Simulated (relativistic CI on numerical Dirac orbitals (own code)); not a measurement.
**Radial parameters of Pu LXXII**

These numbers are calculated, not measured: Dirac-Coulomb-Breit CI, KLI orbitals optimised for each configuration, QED by a radiative potential, unscaled Slater integrals (own radial code, finite nucleus).

Slater integrals F^k, G^k are unscaled and averaged over j, outside the closed core [Ne]; ζ comes from projecting the Hamiltonian with its Breit term on Σ l·s of the shell.

- 3s2.3p6.3d5: F^2(3d,3d) = 809300, F^4(3d,3d) = 522950, ζ(3d) = 715290 cm⁻¹; <r>(3d) = 0.1263, <r^2>(3d) = 0.01846 (bohr units).
- 3s2.3p5.3d6: ζ(3p) = 5.8113e+06, F^2(3d,3d) = 808560, F^4(3d,3d) = 522450, F^2(3p,3d) = 702070, G^1(3p,3d) = 744860, G^3(3p,3d) = 496680, ζ(3d) = 711360 cm⁻¹; <r>(3p) = 0.139, <r^2>(3p) = 0.02256, <r>(3d) = 0.1264, <r^2>(3d) = 0.01849 (bohr units).
- 3s2.3p4.3d7: F^2(3p,3p) = 690650, ζ(3p) = 5.8102e+06, F^2(3d,3d) = 807790, F^4(3d,3d) = 521930, F^2(3p,3d) = 701730, G^1(3p,3d) = 744920, G^3(3p,3d) = 496600, ζ(3d) = 707440 cm⁻¹; <r>(3p) = 0.1391, <r^2>(3p) = 0.02258, <r>(3d) = 0.1265, <r^2>(3d) = 0.01852 (bohr units).

Question: Give the Racah parameters of the d shell in 3s2.3p6.3d5.

Answer: B = F²/49 − 5F⁴/441 = 10587 cm⁻¹ and C = 35F⁴/441 = 41504 cm⁻¹.

Averages of the first 10 configurations, taken without configuration mixing, which lowers the lowest level and can move excited configurations by several eV; other configurations of the list can lie among them:

```csv
Configuration,Parity,States,Average energy above the lowest level (eV)
3s2.3p6.3d5,even,252,453.1
3s2.3p5.3d6,odd,1260,1401.0
3s2.3p4.3d7,even,1800,2360.2
3s.3p6.3d6,even,420,2464.9
3p6.3d7,even,120,4492.1
3s.3p5.3d7,odd,1440,3410.5
3s2.3p6.3d4.4s,even,420,3713.4
3s2.3p6.3d4.4p,odd,1260,4121.9
3s2.3p4.3d6.4s,even,6300,5594.9
3s2.3p5.3d5.4s,odd,3024,4648.4
```

Run time: the calculation behind this took 2 s of wall time on one thread (processor not recorded).
